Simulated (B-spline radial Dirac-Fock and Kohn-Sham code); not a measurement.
Method: configuration-average Dirac-Fock orbitals. Computed with a radial atomic solver.

**Question.** This computed X-ray form factor belongs to an atom or ion in its tabulated ground configuration. Which?

```
sin θ/λ (Å⁻¹)      f₀
         0.05  35.978
          0.3  35.206
          0.4  34.611
          0.5  33.873
          0.8  30.992
          1.4  24.134
          1.8  20.121
          2.5  15.082
            6   5.228
```

**Answer.** Np⁵⁷⁺, with 36 electrons in [Ar] 3d10 4s2 4p6. f₀ tends to the number of electrons as s goes to zero, which the first rows give only roughly, and the rate of fall reflects the nuclear charge, 93.
